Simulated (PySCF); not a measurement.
The aim was a calculation of C₂H₆BN, singlet, at a GFN2-xTB geometry with CASSCF(6,4)/6-31G (PySCF).

Here is a job for PySCF.
```python
from pyscf import gto, scf, mcscf
import numpy

mol = gto.M(
    atom='''
B     1.88954081    0.12744694    0.86975895
H     2.32997079   -0.98076017    0.84797049
H     2.50728023    0.88742641    0.18901999
H     1.70849842    0.53483560    1.97602946
C    -1.78097228   -0.12012414   -0.81978466
C    -0.48140317   -0.03246998   -0.22159072
N     0.56134416    0.03786189    0.25838770
H    -2.07514141   -1.16585588   -0.91337929
H    -1.76372710    0.33599413   -1.80999122
H    -2.50974141    0.40165670   -0.19890576
''',
    basis='6-31g',
    verbose=3,
)

mf = scf.RHF(mol)
mf.kernel()
mc = mcscf.CASSCF(mf, 4, 7)
mc.fix_spin_(ss=0.0)
mc.kernel()
occ = numpy.linalg.eigvalsh(mc.fcisolver.make_rdm1(mc.ci, mc.ncas, mc.nelecas))[::-1]
ss = mc.fcisolver.spin_square(mc.ci, mc.ncas, mc.nelecas)[0]
print('natural occupations', occ.round(4), ' <S^2>', round(ss, 4))
```

Output, abridged:

```
converged SCF energy = -158.249120645658
Traceback (most recent call last):
  File "input.py", line 25, in <module>
  File "site-packages/pyscf/mcscf/mc1step.py", line 870, in kernel
  File "site-packages/pyscf/mcscf/casci.py", line 875, in check_sanity
  File "site-packages/pyscf/mcscf/casci.py", line 825, in ncore
AssertionError
```

**Question.** Diagnose this run.

**Answer.** The active electrons leave an odd number for the core. The run stops with an error: `AssertionError`. Mend: 6 active electrons.
```diff
 mf.kernel()
-mc = mcscf.CASSCF(mf, 4, 7)
+mc = mcscf.CASSCF(mf, 4, 6)
 mc.fix_spin_(ss=0.0)
```
The mended run converges to -158.27982 Eh.
